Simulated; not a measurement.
Wavefunction ladder for C₃H₉NSi, SMILES `C=CCN[SiH3]`

```xyz
14

C    -2.286    1.135    0.454
C    -0.983    0.892    0.433
C    -0.262    0.261   -0.716
N     0.420   -0.968   -0.356
Si    2.082   -1.050    0.065
H    -2.915    0.897   -0.399
H    -2.771    1.584    1.313
H    -0.373    1.129    1.303
H     0.489    0.959   -1.106
H    -0.969    0.082   -1.535
H    -0.202   -1.667    0.020
H     2.879   -0.429   -1.028
H     2.460   -0.339    1.325
H     2.429   -2.485    0.227
```

Charge 0, multiplicity 1. Geometry: relaxed with PBE0-D4/def2-TZVP. It is one conformer, not always the lowest. Frozen core, restricted reference. CBS rows extrapolate triple and quadruple zeta; past MP2 they add the triple-zeta difference.

| basis | HF (Eh) | MP2 corr. | CCSD corr. | (T) | CCSD(T) total |
| --- | --- | --- | --- | --- | --- |
| def2-SVP | -461.99393 | -0.67954 | -0.74511 | ? | ? |
| def2-TZVPP | -462.29412 | -0.83676 | ? | -0.03636 | ? |
| def2-QZVPP | ? | ? | – | – | – |
| CBS(def2) | -462.31405 | -0.93392 | -0.98883 | as TZ | -463.33924 |

(1) Fill in the withheld values. (Best estimate.)

Answers

(1) The calculation gave: def2-SVP (T): -0.02314; def2-SVP CCSD(T) total: -462.76218; def2-TZVPP CCSD corr.: -0.89166; def2-TZVPP CCSD(T) total: -463.22214; def2-QZVPP HF (Eh): -462.31164; def2-QZVPP MP2 corr.: -0.89258.

Wall-clock times of runs on this molecule (14 atoms): PBE0-D4/def2-SVP single point, 1.3 s; PBE0-D4/def2-TZVPP single point, 4.2 s; PBE0-D4/def2-QZVPP single point, 16 s; MP2/def2-QZVPP single point, 49 s; PBE0-D4/def2-TZVP vibrational analysis, 4.2 min; CCSD(T)/def2-TZVPP single point, 5.4 min. They ran on 4 threads (processor not recorded). The program was a development build.
